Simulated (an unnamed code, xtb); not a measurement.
## BBrClH3OSi: which of two isomers lies lower

Structure I is `ClBO[SiH2]Br`, a singlet and structure II is `Cl[SiH2]OBBr`, a singlet. Both are isolated molecules in the gas phase, relaxed with B3LYP-D3(BJ)/def2-SVP; the shapes shown needn't be the lowest conformers.

I (Å):

```xyz
8

B     1.2989   -1.2815   -1.0212
Br    0.9408    1.4906    1.7267
Cl    1.9592   -2.1566    0.3758
O     0.3589   -0.3354   -0.8533
Si   -0.4618    0.3091    0.4641
H     1.7033   -1.5554   -2.1176
H    -1.0496   -0.7810    1.2754
H    -1.4785    1.2232   -0.0957
```

II (Å):

```json
{"atom": "B", "x (Å)": "-0.5554", "y (Å)": "-1.5112", "z (Å)": "0.2747"}
{"atom": "Br", "x (Å)": "0.9334", "y (Å)": "-2.2170", "z (Å)": "-0.7681"}
{"atom": "Cl", "x (Å)": "-0.0317", "y (Å)": "2.4062", "z (Å)": "2.0647"}
{"atom": "O", "x (Å)": "-0.4612", "y (Å)": "-0.3102", "z (Å)": "0.8522"}
{"atom": "Si", "x (Å)": "0.7359", "y (Å)": "0.8755", "z (Å)": "0.9192"}
{"atom": "H", "x (Å)": "1.9310", "y (Å)": "0.3218", "z (Å)": "1.5906"}
{"atom": "H", "x (Å)": "0.9982", "y (Å)": "1.3782", "z (Å)": "-0.4462"}
{"atom": "H", "x (Å)": "-1.5409", "y (Å)": "-2.1878", "z (Å)": "0.3742"}
```

**Question.** Which of the two would you expect CCSD(T)/def2-SVP + ΔMP2/def2-TZVPP electronic energies to favour?

**Answer.** Too close to call at this level: CCSD(T)/def2-SVP + ΔMP2/def2-TZVPP gives E(II) − E(I) = +1.02 kcal/mol.

How the difference moves with the method:

| level | geometry | E(II) − E(I) (kcal/mol) | departure from the last row (kcal/mol) | job, with rough time for the two |
| --- | --- | --- | --- | --- |
| B3LYP-D3(BJ)/def2-SVP | B3LYP-D3(BJ)/def2-SVP | +2.56 | +1.54 | optimisation, 2.7 min |
| HF/def2-SVP | B3LYP-D3(BJ)/def2-SVP | +2.23 | +1.22 | part of the CCSD(T) run |
| MP2/def2-SVP | B3LYP-D3(BJ)/def2-SVP | +2.84 | +1.83 | part of the CCSD(T) run |
| CCSD(T)/def2-SVP | B3LYP-D3(BJ)/def2-SVP | +2.77 | +1.75 | single point |
| CCSD(T)/def2-SVP + ΔMP2/def2-TZVPP | B3LYP-D3(BJ)/def2-SVP | +1.02 |  | single point, 49 s |

As drawn, II has 1 Cl–Si, 1 B–Br in place of 1 B–Cl, 1 Br–Si.

The largest departure from CCSD(T)/def2-SVP + ΔMP2/def2-TZVPP is that of MP2/def2-SVP, 1.83 kcal/mol. Levels run at GFN2-xTB geometries aren't shown. The last row adds to CCSD(T) the change of the MP2 difference between the two basis sets, here −1.75 kcal/mol.

With harmonic frequencies from B3LYP-D3(BJ)/def2-SVP (ideal gas, rigid rotor, one conformer each, 298.15 K, 1 atm): on the last row, ΔE + ΔZPE = +0.89 kcal/mol. A mode under 50 cm⁻¹ makes harmonic enthalpies and free energies unreliable, so none is given.

The correlated steps freeze 21 core orbitals; the filled d shell of Br is correlated, in a basis made for valence electrons. Codes used: unnamed code; the last row on 2 threads of Arm Neoverse V1 on a shared host.

Run times: inputs of 8 atoms, on 2 threads of Arm Neoverse V1. The machines were shared with other jobs. The unnamed code was a development build.
